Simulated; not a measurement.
Two members of one family (Series AlMe2X), computed with an electronic-structure code in the gas phase. The two geometries come from different levels. Binding counts from free atoms in the multiplicity of their measured ground term, without zero-point energy. A dash marks a value that wasn't run or was left out as unsound. The structures are stationary points that may keep the symmetry of their start.

First: AlMe2(SiH3) (singlet, charge 0, PBE0-D4/def2-SVP geometry).

```
atom   x (Å)   y (Å)   z (Å)
 Al1  -0.031   0.060   0.185
  C2  -0.583  -1.319   1.463
  H3  -0.605  -0.961   2.505
  H4   0.075  -2.204   1.416
  H5  -1.598  -1.682   1.217
  C6   0.136   1.929   0.750
  H7   0.920   2.024   1.524
  H8  -0.800   2.277   1.221
  H9   0.386   2.627  -0.063
Si10   0.441  -0.586  -2.147
 H11  -0.489   0.092  -3.114
 H12   0.316  -2.062  -2.393
 H13   1.831  -0.195  -2.563
```

```tsv
level	HOMO (eV)	LUMO (eV)	gap (eV)	vertical IE (eV)	vertical triplet (eV)	binding per atom (eV)
PBE-D4/def2-SVP	-6.01	-2.06	3.96	–	–	3.46
PBE-D4/def2-TZVP	-6.05	-2.13	3.92	8.80	3.54	3.45
r2SCAN-D4/def2-TZVP	-6.28	-1.89	4.39	8.89	3.56	3.46
PBE0-D4/def2-SVP	-7.14	-1.33	5.81	–	–	3.45
PBE0-D4/def2-TZVP	-7.13	-1.37	5.76	9.02	3.73	3.44
```

Second: AlMe2(OEt) (singlet, charge 0, r2SCAN-D4/def2-SVP geometry).

```xyz
17

Al    0.1033   -0.7954    0.7666
C     1.9205   -1.4138    1.1279
H     2.3532   -0.8734    1.9897
H     2.5975   -1.2212    0.2778
H     1.9735   -2.4896    1.3655
C    -1.5041   -1.8171    1.2045
H    -1.2878   -2.8317    1.5762
H    -2.1706   -1.9167    0.3294
H    -2.0999   -1.3048    1.9809
O    -0.0946    0.7269    0.0676
C    -0.2491    1.9395   -0.5847
C    -0.2276    1.7708   -2.0952
H    -1.2058    2.4124   -0.2809
H     0.5553    2.6389   -0.2802
H    -0.3522    2.7406   -2.6024
H     0.7290    1.3317   -2.4211
H    -1.0405    1.1029   -2.4216
```

Estimate the same table for the second.


```
              level  HOMO (eV)  LUMO (eV)  gap (eV)  vertical IE (eV)  vertical triplet (eV)  binding per atom (eV)
    PBE-D4/def2-SVP      -5.62      -0.60      5.03                 –                      –                   4.03
   PBE-D4/def2-TZVP      -5.76      -0.73      5.03              8.51                   4.88                   4.00
r2SCAN-D4/def2-TZVP      -6.05      -0.37      5.68                 –                   5.07                   3.96
   PBE0-D4/def2-SVP      -7.05       0.20      7.24                 –                      –                   3.99
  PBE0-D4/def2-TZVP      -7.14       0.06      7.19              8.94                   5.38                   3.96
```

Wall time of the runs: PBE-D4/def2-SVP single point (2 runs, 13 to 17 atoms), 0.85 to 1.4 s each; PBE0-D4/def2-SVP single point (2 runs, 13 to 17 atoms), 0.95 to 1.8 s each; PBE-D4/def2-TZVP single point (6 runs, 13 to 17 atoms), 1.5 to 6 s each; PBE0-D4/def2-TZVP single point (6 runs, 13 to 17 atoms), 2.1 to 13 s each; r2SCAN-D4/def2-TZVP single point (5 runs, 13 to 17 atoms), 2.8 to 13 s each; PBE0-D4/def2-SVP relaxation (13 atoms), 7 s; r2SCAN-D4/def2-SVP relaxation (17 atoms), 11 s. They ran on 4 threads of Arm Neoverse V1 or Arm Neoverse V2. Launch command of the longest: `dft run in.yaml --threads 4 --pin off --events-out ev --progress --plain --max-ram 4787MiB`. Each time covers all that its run computed. The hosts were shared, so the times are rough. The program was a development build.
